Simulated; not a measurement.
Values are calculated unless marked as measured or tabulated.
Species: Au VII. Configuration: [Xe] 4f14 5d(3/2: 3, 5/2: 2). Code: a radial shooting solver on a logarithmic mesh with Libxc functionals. Model: Dirac Kohn-Sham, PBE, spin-unpolarised, spherical densities, finite nucleus; Fermi nuclear charge, rms radius 5.4371 fm.

Spin-orbit splittings of the eigenvalues, e(l+1/2) - e(l-1/2), with zeta = 2 splitting/(2l+1) and mean radii in bohr:

[
 {"shell": "2p", "occ.": "6", "splitting (eV)": "1835", "zeta (eV)": "1224", "<r> j=l-1/2": "0.05798", "<r> j=l+1/2": "0.06653"},
 {"shell": "3p", "occ.": "6", "splitting (eV)": "405.1", "zeta (eV)": "270.0", "<r> j=l-1/2": "0.1736", "<r> j=l+1/2": "0.1892"},
 {"shell": "3d", "occ.": "10", "splitting (eV)": "87.08", "zeta (eV)": "34.83", "<r> j=l-1/2": "0.1648", "<r> j=l+1/2": "0.1696"},
 {"shell": "4p", "occ.": "6", "splitting (eV)": "97.17", "zeta (eV)": "64.78", "<r> j=l-1/2": "0.4093", "<r> j=l+1/2": "0.4433"},
 {"shell": "4d", "occ.": "10", "splitting (eV)": "18.11", "zeta (eV)": "7.243", "<r> j=l-1/2": "0.4517", "<r> j=l+1/2": "0.4628"},
 {"shell": "4f", "occ.": "14", "splitting (eV)": "3.831", "zeta (eV)": "1.095", "<r> j=l-1/2": "0.4930", "<r> j=l+1/2": "0.4998"},
 {"shell": "5p", "occ.": "6", "splitting (eV)": "17.62", "zeta (eV)": "11.75", "<r> j=l-1/2": "0.9783", "<r> j=l+1/2": "1.061"},
 {"shell": "5d", "occ.": "5", "splitting (eV)": "2.299", "zeta (eV)": "0.9194", "<r> j=l-1/2": "1.284", "<r> j=l+1/2": "1.314"}
]

Run time: the run behind this needed 0.16 s (wall time) on one thread (processor not recorded).
